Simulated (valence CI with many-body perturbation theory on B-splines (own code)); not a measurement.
Results of a calculation; reference values are marked as such.
## Sensitivity of CI+MBPT for Ra23+

Level of theory: relativistic CI+MBPT: five valence electrons over a frozen Dirac-Fock core [Kr] 4d10 4f14, a basis of 6 s, 6 p, 5 d, 3 f, 1 g functions for each j, with the one-electron correlation potential Σ1 (screened to all orders), the two-electron term Σ2, the three-electron term Σ3, Breit, model QED; selected single and double excitations, second order for the rest, scaled by the run's own slope (own B-spline code, finite nucleus).

No measured levels were compared; by estimate levels hold to about 250 cm⁻¹ or 0.2 % of their energy and the worst to 1 %, as in measured heavy ions of charge 2 to 7; those with d or f electrons hold less well. The list stops below the first excitations out of the core.

The reference run has the lowest level (5s^2 5p1/2^2 5p3/2) J=3/2 and an ionisation energy of 640.648 eV. Its largest variational space holds 10000 state functions.

Levels are named by their leading jj configuration (3d3/2^4 stands for four electrons in 3d with j = 3/2), which in mixed levels can hold well under half, so a name can repeat and another be missing.

Changed runs:
A. scale of Σ1 1 → 0; scale of Σ2 1 → 0; three-electron term on → off
B. logarithmic knot step 0.27 → 0.2
C. scale of Σ1 1 → 0; orbitals per symmetry with explicit Σ2 and valence Breit (the others get mean screening factors) 5 → 2
D. box radius (bohr) 6.222 → 0.47 (bad on purpose)

Excitation energies of the reference run in cm⁻¹, and shifts in cm⁻¹:

```json
{"Level": "(5s^2 5p1/2 5p3/2^2) J=3/2", "Reference": "370995", "A": "-8896", "B": "+3.3", "C": "-4766"}
{"Level": "(5s^2 5p1/2 5p3/2^2) J=5/2", "Reference": "395352", "A": "-7970", "B": "+3.3", "C": "-4774"}
{"Level": "(5s^2 5p1/2 5p3/2^2) J=1/2", "Reference": "426173", "A": "-6846", "B": "+3.1", "C": "-4773"}
{"Level": "(5s^2 5p1/2^2 5d3/2) J=3/2", "Reference": "730828", "A": "-5303", "B": "+6.5", "C": "-3378"}
{"Level": "(5s^2 5p3/2^3) J=3/2", "Reference": "802024", "A": "-15681", "B": "+6.4", "C": "-9546"}
{"Level": "(5s^2 5p1/2^2 5d5/2) J=5/2", "Reference": "805906", "A": "-9877", "B": "+7.6", "C": "-4822"}
{"Level": "(5s 5p1/2^2 5p3/2^2) J=5/2", "Reference": "862575", "A": "-4483", "B": "+7.7", "C": "-5010"}
{"Level": "Ionisation energy (eV)", "Reference": "640.648", "A": "-2.625", "B": "+0.0027", "C": "-2.068"}
```

Run D: It gave no result. The program said: "cannot reshape array of size 0 into shape (0,newaxis)".

Time and hardware: 5 timed runs behind this (1 unconverged or failed) lasted 21 to 66 s of wall time each (median 49 s), on one thread of Intel Xeon 6975P-C (Granite Rapids). The hosts were shared, so the times are rough.
